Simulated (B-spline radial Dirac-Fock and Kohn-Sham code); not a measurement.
## Form factor and incoherent scattering function of Kr¹⁹⁺

System: the Kr¹⁹⁺ ion, 1s2 2s2 2p6 3s2 3p5.

Input file task.json (cfg lists n, l and occupation; rrms is the nuclear radius in fm):

```json
{"items": [{
  "Z": 36,
  "q": 19,
  "cfg": [[1, 0, 2], [2, 0, 2], [2, 1, 6], [3, 0, 2], [3, 1, 5]],
  "A": 84,
  "rrms": 4.1884,
  "do": ["scatter"],
  "s": [0.0, 0.09, 0.11, 0.14, 0.17, 0.21, 0.26, 0.32, 0.4, 0.5, 0.61, 0.76, 0.94, 1.16, 1.43, 1.77, 2.18, 2.7, 3.33, 4.12, 5.09, 6.29, 7.77],
  "pz": [0, 0.1, 0.2, 0.3, 0.4, 0.5, 0.6, 0.8, 1.0, 1.2, 1.4, 1.6, 1.8, 2.0, 2.5, 3.0, 4.0, 5.0, 7.0, 10.0, 15.0, 20.0, 30.0, 40.0, 60.0, 100.0],
  "hv_scatter": [1000, 5000, 8047.8, 10000, 17479.3, 30000, 100000, 500000]
}]}
```

Command: `python xray_run.py task.json out`

The computed values come from a radial atomic solver: relativistic Hartree-Fock (Dirac-Fock) wave functions, averaged over the configuration. f₀ is the Fourier transform of the spherical electron density, S the Waller-Hartree incoherent function, and s = sin θ/λ.

| s (Å⁻¹) | f₀ | S |
| --- | --- | --- |
| 0 | 17.000 | 0.000 |
| 0.09 | 16.882 | 0.134 |
| 0.11 | 16.825 | 0.200 |
| 0.14 | 16.718 | 0.321 |
| 0.17 | 16.586 | 0.468 |
| 0.21 | 16.376 | 0.702 |
| 0.26 | 16.059 | 1.049 |
| 0.32 | 15.609 | 1.530 |
| 0.4 | 14.913 | 2.250 |
| 0.5 | 13.933 | 3.217 |
| 0.61 | 12.787 | 4.286 |
| 0.76 | 11.245 | 5.640 |
| 0.94 | 9.606 | 7.022 |
| 1.16 | 8.059 | 8.362 |
| 1.43 | 6.794 | 9.618 |
| 1.77 | 5.785 | 10.836 |
| 2.18 | 4.845 | 12.014 |
| 2.7 | 3.743 | 13.193 |
| 3.33 | 2.659 | 14.199 |
| 4.12 | 1.830 | 14.981 |
| 5.09 | 1.360 | 15.561 |
| 6.29 | 1.105 | 16.030 |
| 7.77 | 0.902 | 16.416 |

f₀ starts at the number of electrons, 17, and has fallen to half at s ≈ 1.10 Å⁻¹. The sum of ⟨r²⟩ over the electrons is 1.983 bohr².
